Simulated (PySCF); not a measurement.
Match the calculated data to a structure.

All candidates are C6H9FO.

* UV, first state: lowest singlet excitation: 5.76 eV (215 nm, f = 0.047) [TDDFT B3LYP/def2-SVPD]
* 1H NMR: chemical shifts (computed TMS as zero) by class: 6.60 (1 H), 5.21 (1 H), 4.84 (1 H), 4.34 (1 H), 4.25 (1 H), 4.02 (1 H), 2.73 (1 H), 1.36 (1 H), 1.22 (1 H) ppm [GIAO PBE0/pcSseg-1]
* Rotational structure: rotational constants A, B, C: 4.635, 1.319, 1.090 GHz [GFN2-xTB]
* 13C NMR: chemical shifts (computed TMS as zero) by class: 151.8 (1 C), 106.8 (1 C), 90.8 (1 C), 67.3 (1 C), 37.0 (1 C), 27.0 (1 C) ppm [GIAO PBE0/pcSseg-1]
* Dipole: 1.97 D [B3LYP/def2-SVPD]
* Polarisability: 73.8 au [B3LYP/def2-SVPD]

Gas-phase values; electronic properties from PySCF, density fitting. Levels stand in brackets. Isolated species at its GFN2-xTB geometry (one conformer only). NMR classes are plain means over equivalent atoms (diastereotopic ones count apart unless rotation or inversion swaps them), as if these changed places fast.

Question: Which candidate is it?
A. `FC[C@@H]1C=COCC1`
B. `C#C[C@](F)(CC)CO`
C. `O=C(F)C1CCCC1`
D. `O=C1CCCC[C@H]1F`
E. `C=C(C)/C(=C/F)OC`

Answer: A. It is `FC[C@@H]1C=COCC1`. Numbering: `[F:1][CH2:2][C@@H:3]1[CH:4]=[CH:5][O:6][CH2:7][CH2:8]1`. Its formula, C6H9FO, gives 2 degrees of unsaturation: 1 ring and 1 π bond in the structure found. 6 carbons fall into 6 classes; from least to most shielded: vinylic carbon bearing oxygen [C5] (151.8 ppm), alkene CH carbon [C4] (106.8 ppm), sp3 C–F carbon [C2] (90.8 ppm), ring sp3 carbon bound to oxygen [C7] (67.3 ppm), allylic carbon [C3] (37.0 ppm), ring CH2 carbon [C8] (27.0 ppm). Hydrogen classes from least to most shielded: 1 H on a vinylic carbon bearing oxygen, C5 (6.60 ppm), 1 H on an alkene CH carbon, C4 (5.21 ppm), 1 H on an sp3 C–F carbon, C2 (4.84 ppm), 1 H on an sp3 carbon bound to oxygen, C7 (4.34 ppm), 1 H on an sp3 C–F carbon, C2 (4.25 ppm), 1 H on an sp3 carbon bound to oxygen, C7 (4.02 ppm), 1 H on an allylic carbon, C3 (2.73 ppm), 1 H on a ring CH2 carbon, C8 (1.36 ppm), 1 H on a ring CH2 carbon, C8 (1.22 ppm). The optimised geometry has point group C1 and is an asymmetric top.

The others, at the same levels:
- `O=C(F)C1CCCC1` fails: it has 4 carbon classes against 6; its computed 13C shifts are 177.2 (1 C), 43.1 (1 C), 32.5 (2 C), 30.2 (2 C) ppm, 1H shifts are 2.97 (1 H), 2.27 (2 H), 1.91 (2 H), 1.69 (2 H), 1.58 (2 H) ppm and rotational constant A is 3.852 GHz (against 4.635 GHz).
- `C#C[C@](F)(CC)CO` fails: its computed 13C shifts are 95.4 (1 C), 86.3 (1 C), 85.5 (1 C), 74.4 (1 C), 32.9 (1 C), 9.9 (1 C) ppm, 1H shifts are 4.44 (1 H), 3.68 (1 H), 2.64 (1 H), 2.16 (1 H), 1.31 (1 H), 1.30 (3 H), 1.20 (1 H) ppm and rotational constant A is 2.439 GHz (against 4.635 GHz).
- `C=C(C)/C(=C/F)OC` fails: its computed 13C shifts are 147.5 (1 C), 142.0 (1 C), 141.5 (1 C), 121.8 (1 C), 59.8 (1 C), 21.0 (1 C) ppm, 1H shifts are 6.78 (1 H), 5.86 (1 H), 5.28 (1 H), 4.21 (3 H), 1.80 (3 H) ppm and rotational constant A is 3.080 GHz (against 4.635 GHz).
- `O=C1CCCC[C@H]1F` fails: its computed 13C shifts are 215.0 (1 C), 97.2 (1 C), 42.1 (1 C), 40.0 (1 C), 33.7 (1 C), 23.6 (1 C) ppm, 1H shifts are 4.73 (1 H), 3.10 (1 H), 2.51 (1 H), 2.24 (1 H), 2.17 (1 H), 2.16 (1 H), 1.61 (1 H), 1.60 (1 H), 1.59 (1 H) ppm and rotational constant A is 2.533 GHz (against 4.635 GHz).

Each candidate is one conformer, not necessarily the lowest. The conformers computed, where there is a choice (atom-mapped SMILES and torsion angles):
- `[CH:1]#[C:2][C@:3]([F:4])([CH2:5][CH3:6])[CH2:7][OH:8]`: C2–C3–C5–C6 61°, C2–C3–C7–O8 -178°, H–O8–C7–C3 56°
- `[CH2:1]=[C:2]([CH3:3])/[C:4](=[CH:5]/[F:6])[O:7][CH3:8]`: C1–C2–C4–C5 180°, C2–C4–O7–C8 180°

The conformers of `FC[C@@H]1C=COCC1`, `O=C(F)C1CCCC1` and `O=C1CCCC[C@H]1F` aren't listed.

Cost: 8 timed runs behind this (inputs of 17 atoms) took 20 s to 1.7 min of wall time each (median 46 s), on one thread of various Arm Neoverse and Intel Xeon processors (where recorded). Of these: PBE0/pcSseg-1 NMR shielding (5 runs), 20 to 85 s each; TDDFT B3LYP/def2-SVPD, 41 s; TDDFT PBE0/def2-SVPD, 50 s. Each time covers all that its run computed. Some hosts were shared with other jobs, which can slow a run.
